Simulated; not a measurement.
Reactions of `C=C[SiH2]I`.

Program: an electronic-structure code. Geometries: PBE0-D4/def2-TZVP. ΔE: electronic, gas phase. CCSD(T)/CBS is the MP2 limit (def2-TZVPP, def2-QZVPP) plus CCSD(T) − MP2 in def2-TZVPP, frozen cores. This one scheme is used for every species. Double bonds are as drawn, so ΔE can hold a change between cis and trans. Functionals use def2-TZVPP. Elements past krypton have def2 core potentials. For Ge, Hf, I outer-core shells are correlated without core-valence functions, which leaves a few kJ/mol of doubt a bond. Scalar relativity is left out up to krypton. Each species was taken in one conformer, which may not be the lowest.

| reaction | CCSD(T)/CBS(def2) (kJ/mol) |
| --- | --- |
| `C=C[SiH2]I` + `[NH2][Hf]([OH])([OH])[F]` → `C=C[SiH2]N` + `[OH][Hf]([OH])([F])[I]` | ? |
| `C=C[SiH2]I` + `[CH3][GeH2][SH]` → `C=C[SiH2]S` + `[CH3][GeH2][I]` | ? |
| `C=C[SiH2]I` + `O[SiH2]F` → `C=C[SiH2]O[SiH2]F` + HI | -18 |
| `C=C[SiH2]I` + HCl → `Cl[SiH2]I` + `C=C` | -86 |
| `C=C[SiH2]I` + `N/C=C/CS` → `N/C=C\[SiH2]I` + `C=CCS` | -19 |
| `C=C[SiH2]I` + `[SH][GeH3]` → `C=C[SiH2][S][GeH3]` + HI | 21 |

(1) Fill in the missing values. (An estimate is asked.)

Largest T1 diagnostic: 0.015, for `[NH2][Hf]([OH])([OH])[F]`.

## Answers

(1) Computed: `C=C[SiH2]I` + `[NH2][Hf]([OH])([OH])[F]` → `C=C[SiH2]N` + `[OH][Hf]([OH])([F])[I]`: -52.5 kJ/mol; `C=C[SiH2]I` + `[CH3][GeH2][SH]` → `C=C[SiH2]S` + `[CH3][GeH2][I]`: -13.4 kJ/mol.

Wall-clock times of runs on species here (2 to 13 atoms): PBE0-D4/def2-TZVPP single point (18 runs), 0.2 to 6.5 s each on 2 to 4 threads, plus one NVIDIA H100 GPU for 2 of the runs; PBE0-D4/def2-TZVP vibrational analysis (15 runs), 1.5 s to 5.3 min each on 2 to 4 threads, plus one NVIDIA H100 GPU for 2 of the runs. They ran on various AMD EPYC, Arm Neoverse and Intel Xeon processors (where recorded). Some hosts and some GPUs were shared, and the program was a development build.
